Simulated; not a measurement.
The numbers below are computed, except where a source is named.
Task: The actinium ion Ac26+, configuration [Kr] 4d10 4f14 5s2 5p1. Code: a radial shooting solver on a logarithmic mesh with Libxc functionals. Model: non-relativistic Kohn-Sham, PBE, spin-polarised, spherical densities, point nucleus; open shells are filled with parallel spins first (spin-orbit coupling, left out, can overturn this in heavy ions); relativity is left out, which matters for an element this heavy. Some entries of the table are withheld. Estimate them.

orbital,occ.,eigenvalue (eV),r(max) (bohr)
1s up,1,-94428.33,0.01128
1s down,1,-94428.06,0.01128
2s up,1,-16801.67,0.06110
2s down,1,-16801.54,0.06110
2p up,3,-16259.47,0.04730
2p down,3,-16259.24,0.04730
3s up,1,-4660.794,0.1654
3s down,1,-4660.634,0.1654
3p up,3,-4397.794,0.1551
3p down,3,-4397.592,0.1551
3d up,5,-3907.402,0.1210
3d down,5,-3907.203,0.1210
4s up,1,-1614.857,0.3613
4s down,1,-1614.459,0.3613
4p up,3,-1494.632,0.3581
4p down,3,-1494.202,0.3581
4d up,5,-1271.280,0.3456
4d down,5,-1270.822,0.3456
4f up,7,-963.6807,0.2944
4f down,7,-963.2092,0.2943
5s up,1,(1),(2)
5s down,1,(3),(4)
5p up,1,-721.5980,(5)
5p down,0,-718.9420,(6)

Result: 
(1) 5s up eigenvalue (eV): -772.4583
(2) 5s up r(max) (bohr): 0.7151
(3) 5s down eigenvalue (eV): -769.7980
(4) 5s down r(max) (bohr): 0.7145
(5) 5p up r(max) (bohr): 0.7303
(6) 5p down r(max) (bohr): 0.7297

Timing: the run behind this took 0.18 s of wall time on one thread (processor not recorded).
